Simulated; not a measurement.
Reactions of C$_{4}$H$_{11}$Al, SMILES `C[CH2][Al]([CH3])[CH3]`.

Program: an electronic-structure code. Geometries: PBE0-D4/def2-TZVP. ΔE: electronic, gas phase. CCSD(T)/CBS adds triple-zeta CCSD(T) − MP2 to the extrapolated MP2 energy (def2 sets, frozen cores). This one scheme is used for every species. DFT in def2-TZVPP. B3LYP here is the variant with VWN-RPA as its local correlation; programs differ in this. For K outer-core shells are correlated without core-valence functions, which leaves a few kJ/mol of doubt a bond. Scalar relativity is left out up to krypton. One conformer a species, not always the lowest.

```tsv
reaction	CCSD(T)/CBS(def2) (kJ/mol)
`C[CH2][Al]([CH3])[CH3]` + H₂O → `[CH3][Al]([CH3])[CH2]O` + CH₄	?
`C[CH2][Al]([CH3])[CH3]` + `[SH][K]` → `C[S][K]` + `C[CH2][AlH][CH3]`	?
`C[CH2][Al]([CH3])[CH3]` + `O=C/C=C\O` → `[CH3][Al-]1([CH3])[O]C=CC=[O+]1` + `CC`	-277
`C[CH2][Al]([CH3])[CH3]` + `BOC(O)[SiH3]` → `[BH2][Al]([CH3])[CH2]C` + `COC(O)[SiH3]`	263
`C[CH2][Al]([CH3])[CH3]` → `CC[CH2][AlH][CH3]`	40
`C[CH2][Al]([CH3])[CH3]` + `C#CCO` → `C#CCOCC` + `[CH3][AlH][CH3]`	53
```

Q: Fill in the missing values. (An estimate is asked.)

A: The calculation gave: `C[CH2][Al]([CH3])[CH3]` + H₂O → `[CH3][Al]([CH3])[CH2]O` + CH₄: +60.5 kJ/mol; `C[CH2][Al]([CH3])[CH3]` + `[SH][K]` → `C[S][K]` + `C[CH2][AlH][CH3]`: +85.6 kJ/mol.

Largest T1 diagnostic: 0.018, for `O=C/C=C\O`.

Wall-clock times of runs on species here (3 to 17 atoms): PBE0-D4/def2-TZVPP single point (17 runs), 0.2 to 4.3 s each on 2 to 4 threads, plus one NVIDIA H100 GPU for one of the runs; PBE0-D4/def2-TZVP vibrational analysis (15 runs), 0.8 s to 4.8 min each on 2 to 4 threads. They ran on various AMD EPYC, Arm Neoverse and Intel Xeon processors (where recorded). Some hosts and some GPUs were shared, so the times are rough. The program was a development build.
